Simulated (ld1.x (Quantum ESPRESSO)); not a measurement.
**francium, TM: configuration errors across variants**

* Element: francium (Fr)
* Generator: ld1.x (Quantum ESPRESSO) 7.5
* Type: norm-conserving Troullier–Martins (Kleinman–Bylander form)
* Functional: LDA (PZ)
* Relativity: scalar-relativistic
* Frozen core: [Rn]
* Valence charge: 1
* Reference configuration: 6d0 7s1 7p0
* Partial waves: 7s (bound): rc 3.35 bohr; 7p (bound, empty): rc 4.15 bohr; 6d (bound, empty): rc 4.20 bohr
* Local potential: all-electron potential smoothed inside 2.65 bohr (lloc = -1)
* Core correction: a·sin(br)/r model core inside 2.20 bohr

All-electron excitation energies from the reference (eV): (1) 6d0 7s0.5 7p0 1.627; (2) 6d0 7s0 7p1 1.731; (3) 6d1 7s0 7p0 1.992; (4) 6d0.5 7s0.5 7p0 1.001; (5) 6d0 7s1 7p0 spin -0.104; (6) 6d0 7s0.5 7p0 spin 1.593.

Spin tests fill each open shell by Hund’s rule, majority spin first.

1 further variants failed, have other tests or too few solved ones, and are left out.

A true bound ghost makes a file unfit for plane-wave use even where its test errors are small: the radial tests pick states by their node count and pass the ghost by.

Errors AE − PS in meV (a dash: test not solved or not reliable):

| change | (1) | (2) | (3) | (4) | (5) | (6) | bound ghosts |
| --- | --- | --- | --- | --- | --- | --- | --- |
| base | -5.9 | -18 | -2.9 | -1.0 | -1.7 | -7.1 | s, p |
| wave 7s (bound): rc 3.35 bohr becomes 7s (bound): rc 2.66 bohr | -8.7 | -28 | -12 | -3.3 | +3.1 | -7.9 | s, p |
| wave 7s (bound): rc 3.35 bohr becomes 7s (bound): rc 3.06 bohr | -7.0 | -21 | -4.8 | -1.5 | -1.3 | -7.9 | s, p |
| wave 7s (bound): rc 3.35 bohr becomes 7s (bound): rc 3.36 bohr | -5.9 | -18 | -2.9 | -1.0 | -1.7 | -7.1 | s, p |
| wave 7s (bound): rc 3.35 bohr becomes 7s (bound): rc 3.80 bohr | -5.4 | -16 | -3.5 | -1.1 | -1.3 | -6.5 | s, p |
| wave 7s (bound): rc 3.35 bohr becomes 7s (bound): rc 4.32 bohr | -5.4 | -16 | -3.9 | -1.2 | -1.1 | -6.3 | s, p |
| wave 7s (bound): rc 3.35 bohr becomes 7s (bound): rc 4.56 bohr | -5.4 | -16 | -3.8 | -1.2 | -1.2 | -6.4 | s, p |

Question: Give the same row for: wave 7s (bound): rc 3.35 bohr becomes 7s (bound): rc 4.98 bohr.

Answer: -5.6, -18, -3.6, -1.2, -1.8, -6.9; bound ghosts: s, p.

Timing: 8 timed runs behind this took 1.4 to 2 s of wall time each (median 1.4 s), on one thread (processor not recorded).
